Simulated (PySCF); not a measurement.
H6OSeSi2 (SMILES [SiH3]O[Se][SiH3]), singlet, at a GFN2-xTB geometry; PySCF with B3LYP/6-31G, IEF-PCM(tetrahydrofuran).

The PySCF input:
```python
from pyscf import gto, scf, dft, solvent

mol = gto.Mole()
mol.atom = '''
    Se    0.20223462    0.22330946    0.94460433
    Si    1.70910879    0.98855479   -0.57383071
    H     2.65122933   -0.06628619   -0.93865545
    H     2.36628459    2.08504612    0.13053651
    H     0.99312576    1.46532513   -1.75532463
    O    -0.52260618   -1.02412672   -0.20009644
    Si   -1.86264858   -0.98076512   -1.12691231
    H    -3.06902861   -0.84423917   -0.31179279
    H    -1.69269723   -2.28467022   -1.75443640
    H    -1.79448469    0.13626097   -2.07570034
'''
mol.basis = '6-31g'
mol.verbose = 3
mol.build()

mf = dft.RKS(mol)
mf.xc = 'b3lyp'
mf = mf.PCM()
mf.with_solvent.method = 'IEF-PCM'
mf.with_solvent.eps = 7.4257
mf.with_solvent.lebedev_order = 11
mf.kernel()
mf.analyze()
```

The log (banner, timings and long lists left out; the charges that `analyze()` prints under "Mulliken atomic charges" are taken in meta-Löwdin orthogonalised orbitals and differ from plain Mulliken charges):

```
WARN: PCM is an experimental feature. It is still in testing.
Features and APIs may be changed in the future.

converged SCF energy = -3058.93281238103
**** MO energy ****
MO #1   energy= -453.828918878753  occ= 2
MO #2   energy= -66.1532095287921  occ= 2
MO #3   energy= -66.1364766889148  occ= 2
MO #4   energy= -58.0556334649073  occ= 2
MO #5   energy= -52.11335246426    occ= 2
MO #6   energy= -52.1102338274933  occ= 2
MO #7   energy= -52.1075306874491  occ= 2
MO #8   energy= -19.1483833296113  occ= 2
MO #9   energy= -7.81304710503414  occ= 2
MO #10  energy= -5.76324439158684  occ= 2
MO #11  energy= -5.75350310584986  occ= 2
MO #12  energy= -5.74328781368591  occ= 2
MO #13  energy= -5.32114066686485  occ= 2
MO #14  energy= -5.30948569504246  occ= 2
MO #15  energy= -3.68086157127739  occ= 2
MO #16  energy= -3.67719303758212  occ= 2
MO #17  energy= -3.67708879014584  occ= 2
MO #18  energy= -3.66804104891336  occ= 2
MO #19  energy= -3.66575702253255  occ= 2
MO #20  energy= -3.66538398623889  occ= 2
MO #21  energy= -2.09329692258197  occ= 2
MO #22  energy= -2.09048324829025  occ= 2
MO #23  energy= -2.08228561608678  occ= 2
MO #24  energy= -2.07438905700637  occ= 2
MO #25  energy= -2.07367849400089  occ= 2
MO #26  energy= -0.997124288585435 occ= 2
MO #27  energy= -0.709277521188499 occ= 2
MO #28  energy= -0.569168349385603 occ= 2
MO #29  energy= -0.532926903468577 occ= 2
MO #30  energy= -0.434885960855814 occ= 2
MO #31  energy= -0.405203783920215 occ= 2
MO #32  energy= -0.400267209203228 occ= 2
MO #33  energy= -0.371726039960117 occ= 2
MO #34  energy= -0.370753082822031 occ= 2
MO #35  energy= -0.344855656549754 occ= 2
MO #36  energy= -0.323109657863571 occ= 2
MO #37  energy= -0.276001996713879 occ= 2
MO #38  energy= -0.231237027694065 occ= 2
MO #39  energy= -0.0605213264999409 occ= 0
MO #40  energy= -0.0059728648643711 occ= 0
MO #41  energy= 0.0304100463498762 occ= 0
MO #42  energy= 0.0732140423094747 occ= 0
MO #43  energy= 0.0785411542184202 occ= 0
MO #44  energy= 0.0980152963853452 occ= 0
MO #45  energy= 0.100489865218133  occ= 0
MO #46  energy= 0.114198402924905  occ= 0
 ** Mulliken atomic charges  **
charge of    0Se =      0.17517
charge of    1Si =      0.28963
charge of    2H =     -0.04473
charge of    3H =     -0.03912
charge of    4H =     -0.04635
charge of    5O =     -0.73841
charge of    6Si =      0.63997
charge of    7H =     -0.08460
charge of    8H =     -0.06196
charge of    9H =     -0.08959
Dipole moment(X, Y, Z, Debye):  0.22849,  1.96904, -1.25250
```
